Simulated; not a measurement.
All-electron atom: the technetium ion Tc2+ in [Kr] 4d5. All-electron calculation, non-relativistic Kohn-Sham, exchange-only LDA, spin-polarised, spherical densities, point nucleus; open shells are filled with parallel spins first (spin-orbit coupling, left out, can overturn this in heavy ions); relativity is left out, which matters for an element this heavy. Program: a radial shooting solver on a logarithmic mesh with Libxc functionals.

X-ray form factor f0, the Fourier transform of the density (f0(0) = 41):

sin(theta)/lambda (1/angstrom),f0 (electrons)
0.05,40.433
0.1,38.862
0.15,36.612
0.2,34.052
0.25,31.482
0.3,29.087
0.4,25.100
0.5,22.136
0.6,19.880
0.8,16.347
1,13.320
1.25,10.201
1.5,8.025
2,5.836

Cost: the calculation behind this took 0.19 s of wall time on one thread (processor not recorded).
